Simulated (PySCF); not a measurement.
A homologous series of growing length: n-germane amino/formyl. Gas-phase values, no solvent. One relaxed conformer stands for each flexible species; it need not be the lowest. Strings in code marks are SMILES.

Method: PySCF 2.14.0 with PBE-D3(BJ)/def2-TZVP // PBE0-D4/def2-SVP. 

```
n                                            species  HOMO (eV)
-  -------------------------------------------------  ---------
2                          `[NH2][GeH2][GeH2][CH]=O`      -5.56
3                    `[NH2][GeH2][GeH2][GeH2][CH]=O`      -5.56
4              `[NH2][GeH2][GeH2][GeH2][GeH2][CH]=O`      -5.44
5        `[NH2][GeH2][GeH2][GeH2][GeH2][GeH2][CH]=O`      -5.46
6  `[NH2][GeH2][GeH2][GeH2][GeH2][GeH2][GeH2][CH]=O`      -5.47
```

Question: Fit the HOMO to a + b/n by least squares and give the limit of the infinite chain.

Answer: a = -5.40 eV and b = -0.35 eV, with a largest residual of 0.05 eV. The limit a is only the fit's formal value and no reliable estimate for the infinite chain: the HOMO jumps up between n = 3 and n = 4 and then falls slightly up to n = 6, while the fitted line keeps rising. With one conformer for each length, a change of conformer may add to such jumps.
